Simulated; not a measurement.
A set of 12 reactions (ligand exchange), with CCSD(T)/CBS values in kJ/mol:

```tsv
reaction	ΔE
`BCO[SiH2][SiH3]` + `BN` → `BN[SiH2][SiH3]` + `BCO`	45.0
`CC(F)([SiH3])Cl` + `[OH][Ge][F]` → `[F][Ge][O][SiH3]` + `CC(F)Cl`	-119.2
`O/C=[C](/Cl)[GaH2]` + `COBO` → `COB[O][GaH2]` + `O/C=C\Cl`	-97.5
`CCB(N)Cl` + H–F → `NB(F)Cl` + `CC`	-122.5
`OC#C[O][GaH2]` + `[SiH3][SiH2]S` → `[SiH3][SiH2][S][GaH2]` + `OC#CO`	-25.6
`CN[BH][SnH3]` + NH₃ → `N[BH][SnH3]` + CH₃NH₂	17.6
`[SiH3][Al]1[NH][GeH2]1` + `CNB[SiH3]` → `CN([SiH3])B[SiH3]` + `[NH]1[AlH][GeH2]1`	-12.2
`C#C[CH2][GaH][CH3]` + `N=C[SiH3]` → `[CH3][GaH]/[N]=C\[SiH3]` + `C#CC`	-38.3
`[SiH3][SiH2]B1C[SiH2]1` + `BCS` → `BCS[SiH2][SiH3]` + `B1C[SiH2]1`	-49.6
`CCB(N)F` + HCl → `NB(F)Cl` + `CC`	-82.5
`B[SiH]([SiH3])[SiH3]` + `OB(O)F` → `OB(F)O[SiH3]` + `B[SiH2][SiH3]`	-73.4
`CCB(N)F` + HCl → `CCB(F)Cl` + NH₃	26.5
```

Program: an electronic-structure code. Geometries: PBE0-D4/def2-TZVP. ΔE: electronic, gas phase. CBS: MP2 limit from def2 TZ/QZ plus the TZ coupled-cluster correction, frozen cores. This one scheme is used for every species. Double bonds are as drawn, so ΔE can hold a change between cis and trans. Functionals use def2-TZVPP. B3LYP here is the variant with VWN-RPA as its local correlation; programs differ in this. def2 core potentials past Kr. For Ga, Ge, Sn outer-core shells are correlated without core-valence functions, which leaves a few kJ/mol of doubt a bond. Scalar relativity is left out up to krypton. One conformer a species, not always the lowest. Close contacts that the SMILES don't draw, and that count in the energies: O···B 1.68 Å in `BCO`; Ga···O 2.36 Å in `O/C=[C](/Cl)[GaH2]`; Ga···O 2.19 Å in `COB[O][GaH2]`.

Q: Give the mean, mean absolute and largest difference (level minus CCSD(T)/CBS, kJ/mol) for: PBE-D4, r2SCAN-D4, PBE0-D4, ωB97X-V, ωB97M-V, B2PLYP, PBE, B3LYP, MP2/def2-TZVPP, SCS-MP2/def2-TZVPP, HF/def2-QZVPP, MP2/def2-QZVPP, MP2/CBS(def2), CCSD/CBS(def2). (Best estimate.)

A: The calculation gave: 
```tsv
level	mean	mean absolute	largest
PBE-D4	3.9	8.1	25.6
r2SCAN-D4	-1.3	5.6	-14.4
PBE0-D4	2.2	5.5	18.6
ωB97X-V	-0.7	2.8	-10.3
ωB97M-V	-1.5	2.9	-9.6
B2PLYP	-2.1	6.1	-16.3
PBE	3.7	9.5	27.8
B3LYP	-1.0	8.4	-23.1
MP2/def2-TZVPP	-2.5	3.3	-8.6
SCS-MP2/def2-TZVPP	-3.2	5.0	-11.1
HF/def2-QZVPP	-7.3	17.1	36.7
MP2/def2-QZVPP	-2.5	3.3	-9.8
MP2/CBS(def2)	-2.4	3.3	-9.8
CCSD/CBS(def2)	-0.4	2.3	5.8
```

The largest T1 diagnostic in the set is 0.015, for `[CH3][GaH]/[N]=C\[SiH3]` (customary mark 0.02).

CCSD(T)/CBS is a level of theory with its own doubt, and the functionals carry their triple-zeta basis error, so these figures describe this set and don't rank the functionals.

Wall-clock times of runs on species here (2 to 15 atoms): PBE-D4/def2-TZVPP single point (43 runs), 0.2 to 5.5 s each on 2 to 4 threads, plus one NVIDIA H100 GPU for one of the runs; r2SCAN-D4/def2-TZVPP single point (43 runs), 0.5 to 11 s each on 2 to 4 threads, plus one NVIDIA H100 GPU for one of the runs; B97M-V/def2-TZVPP single point (41 runs), 0.45 to 19 s each on 2 to 4 threads; CCSD(T)/def2-QZVPP single point (5 runs), 0.75 s to 4.8 min each on 2 threads; PBE0-D4/def2-TZVP relaxation (43 runs), 0.65 s to 2.8 min each on 2 to 4 threads, plus one NVIDIA H100 GPU for one of the runs; PBE0-D4/def2-TZVP vibrational analysis (41 runs), 1.2 s to 4.6 min each on 2 to 4 threads. They ran on various AMD EPYC, Arm Neoverse and Intel Xeon processors (where recorded). Some hosts and some GPUs were shared, and the program was a development build.
